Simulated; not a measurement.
```yaml
crystal:
  periodic: [false, false, false]
  atoms:
    - {symbol: Fe, position_ang: [0.433462, -0.003737, 0.434072]}
    - {symbol: N, position_ang: [0.180016, -0.099954, 2.332594]}
    - {symbol: C, position_ang: [0.070899, -0.208530, 3.527093]}
    - {symbol: S, position_ang: [-0.084727, -0.345874, 5.098058]}
    - {symbol: N, position_ang: [2.333451, 0.077498, 0.186531]}
    - {symbol: C, position_ang: [3.529704, 0.175339, 0.086587]}
    - {symbol: S, position_ang: [5.103059, 0.298337, -0.056695]}
    - {symbol: N, position_ang: [-1.845037, 0.249697, 0.341423]}
    - {symbol: C, position_ang: [-2.129508, 1.631940, 0.781981]}
    - {symbol: C, position_ang: [-1.201632, 2.589665, 0.054901]}
    - {symbol: N, position_ang: [0.191888, 2.185785, 0.310904]}
    - {symbol: H, position_ang: [-2.318965, 0.065986, -0.546722]}
    - {symbol: H, position_ang: [-2.240191, -0.410187, 1.015330]}
    - {symbol: H, position_ang: [-3.182273, 1.919335, 0.620001]}
    - {symbol: H, position_ang: [-1.937980, 1.679946, 1.866052]}
    - {symbol: H, position_ang: [-1.378842, 2.538505, -1.033409]}
    - {symbol: H, position_ang: [-1.405883, 3.628885, 0.364721]}
    - {symbol: H, position_ang: [0.481706, 2.472143, 1.251569]}
    - {symbol: H, position_ang: [0.844512, 2.643546, -0.329010]}
    - {symbol: N, position_ang: [0.291155, -2.189927, 0.172512]}
    - {symbol: C, position_ang: [0.035383, -2.578896, -1.225275]}
    - {symbol: C, position_ang: [0.773677, -1.619504, -2.142501]}
    - {symbol: N, position_ang: [0.344403, -0.236039, -1.846910]}
    - {symbol: H, position_ang: [1.228436, -2.487312, 0.462203]}
    - {symbol: H, position_ang: [-0.354591, -2.647846, 0.819259]}
    - {symbol: H, position_ang: [0.336247, -3.619024, -1.438118]}
    - {symbol: H, position_ang: [-1.051929, -2.516100, -1.404885]}
    - {symbol: H, position_ang: [1.856677, -1.678703, -1.948134]}
    - {symbol: H, position_ang: [0.612370, -1.896074, -3.198263]}
    - {symbol: H, position_ang: [-0.540730, -0.040269, -2.321652]}
    - {symbol: H, position_ang: [1.025230, 0.421387, -2.234216]}
basis:
  gaussian: {orbitals: aug-cc-pVDZ, fitting: {mean_field: def2-universal-jkfit}, final_grid: {core_spheres: 8, valence_spheres: 7, degree: 23}}
total_charge: 1
magnetization: {spin_polarized: true, initial_magnetization: 5}
hamiltonian: {xc: {name: HF}}
correlation: {method: mp2, frozen_orbitals: {Fe: 9}}
output: {forces: true}
```

```sh
$ dft run in.yaml --threads 2 --pin off --events-out ev --progress --plain --max-ram 32768MiB --backend cuda --devices 0, --max-vram 18GiB
```

Output, abridged:

```
Functional definition: HF
Error: "frozen_orbitals" has no count for N
```

In this input frozen orbitals are typed for one element alone, and the program wants a count for each (the count typed has to fit that element's core, too). The program refused the input.

Timing: the calculation behind this (31 atoms in its input) lasted 1.9 s of wall time on one NVIDIA H100 GPU, with 2 threads of AMD EPYC 7R13. The host and GPU were shared with other jobs. The program was a development build.
